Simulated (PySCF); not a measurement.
# What settings do to a single point of [Nd(CO)2]3+

The sound run of [Nd(CO)2]3+ (singlet in the valence; each metal's 4f electrons, 3 of them, lie in its core potential, out of spins and levels) uses PySCF 2.14.0, RKS PBE0, Nd lcecp-1-SVP with ECP49, C def2-SVP, O def2-SVP; non-relativistic Hamiltonian with scalar-relativistic core potentials where named; density fitting; no spin-orbit coupling, grid (50, 194), threshold 1e-8 Eh and 55 cycles, at the relaxed geometry:

```xyz
5

Nd   -1.2510    0.0582    0.0000
C     0.2100   -0.0098    2.2351
O     0.8082   -0.0376    3.1719
C     0.2100   -0.0098   -2.2351
O     0.8082   -0.0376   -3.1719
```

There Nd1 has a Mulliken charge of 2.44 e and the dipole about the centre of mass is 2.38 D. Each run below changes one thing and starts from free metal ions and neutral atoms unless it says otherwise; with 55 cycles, smearing, a level shift and second-order steps follow where DIIS fails, and their cycles count. Energy shifts count from the sound run. On f atoms grids over 110 angular points are at least (60, 302).

```tsv
change	outcome	cycles	energy shift (eV)	largest force component (eV/Å)	charge on Nd1 (e)	dipole about the centre of mass (D)
all coordinates × 1.12	converged	11	2.26	10.27	2.53	3.46
grid (10, 14)	converged	10	-1.09	2.22	2.36	2.17
threshold 0.001	converged	7	0.0000	0.01	2.44	2.38
```

Problem. How does the run with this change end: cycle limit 3?

Solution. outcome not converged, cycles 3.

Unsound on purpose, so not properties of the compound: grid (10, 14).

Forces carry noise of the integration grid, about 0.01 to 0.03 eV/Å.

An lcecp potential fixes the number of 4f electrons, so in runs with it no electron can move into or out of that shell.

Run times: 6 timed runs behind this (inputs of 5 atoms; 1 unconverged or failed) lasted 0.7 to 55 s of wall time each (median 3 s), on 2 threads of Arm Neoverse V1. The hosts were shared with other jobs.
